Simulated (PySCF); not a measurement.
Identify the unknown among the candidates.

All candidates are C6H8N2.

- Dipole: 3.91 D [CAM-B3LYP/def2-SVPD]
- Rotational structure: rotational constants A, B, C: 3.484, 2.030, 1.293 GHz [GFN2-xTB]
- UV, first state: lowest singlet excitation: 4.94 eV (251 nm, f = 0.424) [TDDFT CAM-B3LYP/def2-SVPD]
- Polarisability: 87.5 au [CAM-B3LYP/def2-SVPD]
- Triplet: lowest triplet excitation (Tamm–Dancoff): 3.14 eV [TDA CAM-B3LYP/def2-SVPD]

The electronic properties come from PySCF, for the isolated species, density fitting. Levels stand in brackets. One conformer (not necessarily the lowest) at the GFN2-xTB geometry, without solvent, vibrations or thermal averaging.

Question: Which candidate is it?
A. `C=CC(C=C)=NN=C`
B. `C=Cc1nccn1C`
C. `C#C[C@H](C#N)CCN`
D. `C=C/C=N\N=C\C=C`

Answer: B. It is `C=Cc1nccn1C`. Numbering: `[CH2:1]=[CH:2][c:3]1[n:4][cH:5][cH:6][n:7]1[CH3:8]`. Its formula, C6H8N2, gives 4 degrees of unsaturation: 1 ring and 3 π bonds in the structure found (Kekulé form). The optimised geometry has point group Cs and is an asymmetric top.

The others, at the same levels:
- `C=C/C=N\N=C\C=C` fails: its computed lowest singlet excitation is 4.12 eV (301 nm, f = 0.061) (against 4.94 eV), lowest triplet excitation (Tamm–Dancoff) is 2.91 eV (against 3.14 eV) and static isotropic polarisability is 112.3 au (against 87.5 au).
- `C=CC(C=C)=NN=C` fails: its computed lowest singlet excitation is 4.12 eV (301 nm, f = 0.094) (against 4.94 eV), lowest triplet excitation (Tamm–Dancoff) is 2.42 eV (against 3.14 eV) and static isotropic polarisability is 102.0 au (against 87.5 au).
- `C#C[C@H](C#N)CCN` fails: its computed lowest singlet excitation is 6.51 eV (190 nm, f = 0.018) (against 4.94 eV), lowest triplet excitation (Tamm–Dancoff) is 5.49 eV (against 3.14 eV) and static isotropic polarisability is 80.0 au (against 87.5 au).

Each candidate is one conformer, not necessarily the lowest. Dipoles, sizes and rotational constants follow the conformer. The torsions of the flexible species, by atom-mapped SMILES:
- `[CH2:1]=[CH:2][c:3]1[n:4][cH:5][cH:6][n:7]1[CH3:8]`: C1–C2–C3–N4 0°
- `[CH2:1]=[CH:2]/[CH:3]=[N:4]\[N:5]=[CH:6]\[CH:7]=[CH2:8]`: C1–C2–C3–N4 -178°, C3–N4–N5–C6 105°, N5–C6–C7–C8 178°
- `[CH2:1]=[CH:2][C:3]([CH:4]=[CH2:5])=[N:6][N:7]=[CH2:8]`: C1–C2–C3–C4 -175°, C2–C3–C4–C5 12°, C3–N6–N7–C8 104°
- `[CH:1]#[C:2][C@H:3]([C:4]#[N:5])[CH2:6][CH2:7][NH2:8]`: C2–C3–C6–C7 -172°, C3–C6–C7–N8 60°, H–N8–C7–C6 69°, H–N8–C7–C6 -172°

Run times: 4 timed runs behind this (TDDFT CAM-B3LYP/def2-SVPD; inputs of 16 atoms) took 39 to 79 s of wall time each, on one thread of various Arm Neoverse and Intel Xeon processors. The hosts were shared with other jobs.
